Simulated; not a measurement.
Species: the oxygen ion O3+. Configuration: [He] 2s2 2p1. Method: non-relativistic Kohn-Sham, exchange-only PBE, spin-polarised, spherical densities, point nucleus; open shells are filled with parallel spins first; computed with a radial shooting solver on a logarithmic mesh with Libxc functionals.

Radial electron density D(r) = 4 pi r^2 rho(r):

```
   r/bohr * D(r) (the largest magnitude, 8.61, reaches the edge; | marks zero)
 0.007665 |*
 0.009362 | *
  0.01143 |  *
  0.01397 |   *
  0.01706 |     *
  0.02083 |       *
  0.02545 |          *
  0.03108 |              *
  0.03796 |                   *
  0.04637 |                         *
  0.05664 |                                *
  0.06917 |                                        *
  0.08449 |                                               *
   0.1032 |                                                    *
    0.126 |                                                      *
    0.154 |                                                    *
    0.188 |                                              *
   0.2297 |                                    *
   0.2805 |                          *
   0.3426 |                  *
   0.4185 |              *
   0.5111 |               *
   0.6243 |                  *
   0.7625 |                    *
   0.9314 |                  *
    1.138 |             *
    1.389 |       *
    1.697 |   *
    2.073 |*
    2.532 *
    3.092 *
```

D(r) has 2 maxima, at r = 0.127, 0.775 bohr, and minima at 0.439 bohr, inside which lie 2.14 electrons.

The calculation behind this needed 0.06 s (wall time) on one thread (processor not recorded).
